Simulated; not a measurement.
C2H6BSi, SMILES `C=C[B-][SiH3]` (charge -1, multiplicity 3).

Cartesian coordinates (Å):
```xyz
10

C      2.3901    -0.1291     0.0351
C      1.0936     0.3050     0.1532
B     -0.1394    -0.4623     0.5139
Si    -2.0428    -0.1740     0.7595
H      3.2033     0.5425    -0.2324
H      2.6509    -1.1707     0.2063
H      0.9609     1.3776    -0.0523
H     -2.5774    -0.5225     2.1296
H     -2.5976     1.2305     0.5542
H     -2.9417    -0.9970    -0.1345
```
Charge -1, spin multiplicity 3.

Task: Give the CASSCF energy and the corrected energy for the program with frozen-core SC-NEVPT2@CASSCF(2e,2o)/aug-cc-pVTZ // PBE0-D3(BJ)/def2-TZVPD.

Result: 
A triplet in a (2e,2o) space has both active orbitals singly occupied by construction, so CASSCF here equals restricted open-shell Hartree–Fock. The CASSCF energy is -392.7966 Ha and the corrected energy is -393.3603 Ha.
